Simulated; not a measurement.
The radon ion Rn2+ inside a hard spherical wall (all orbitals vanish at R), configuration held at [Hg] 6p4 and not refilled when levels cross. All-electron calculation, scalar-relativistic Kohn-Sham, PBE, spin-polarised, spherical densities, finite nucleus; open shells are filled with parallel spins first (spin-orbit coupling, left out, can overturn this in heavy ions); Fermi nuclear charge, rms radius 5.6915 fm. Program: a radial shooting solver on a logarithmic mesh with Libxc functionals. Eigenvalues in eV for spin up, with the zero of energy where the potential of the charges vanishes at infinity; a dash marks a level that is unbound or too diffuse for the functional's potential to be trusted. A positive occupied level is held by the wall or, in an anion where self-interaction has pushed it up, behind a barrier. The pressure on the wall is -dE/dV.

R (bohr)  E (hartree)  kinetic (hartree)    e(5p)    e(5d)    e(6s)    e(6p)  e(7s, empty)  e(6d, empty)  pressure (GPa)
free      -23546.2308          26980.625  -147.72  -66.161  -41.080  -25.618       -11.914       -11.094               0
15        -23546.2308          26980.625  -147.72  -66.161  -41.080  -25.618       -11.914       -11.094        < 0.0001
12        -23546.2308          26980.625  -147.72  -66.161  -41.080  -25.618       -11.913       -11.093        < 0.0001
8         -23546.2308          26980.626  -147.72  -66.158  -41.078  -25.617       -11.749       -11.032         0.00314
7         -23546.2305          26980.630  -147.70  -66.144  -41.066  -25.604       -11.356       -10.875          0.0398
4         -23546.0122          26982.201  -144.79  -63.365  -38.790  -22.627         5.782        -3.010            64.3
3.5       -23545.6313          26984.383  -141.86  -60.626  -36.217  -18.930        20.573         4.184             232
3         -23544.5547          26989.795  -136.27  -55.452  -30.327  -10.422        49.702        18.882             913
2.5       -23541.2622          27004.643  -125.08  -44.924  -15.083   10.824        111.29        51.345            4220
2         -23529.6392          27051.891  -100.17  -19.411   31.418   71.456        257.46        131.92           25000
1.5       -23478.8098          27230.940  -32.146   60.063   203.50   275.45        671.12        368.19          215000

Run times: 11 timed runs behind this took 0.29 to 0.34 s of wall time each (median 0.32 s), on one thread (processor not recorded).
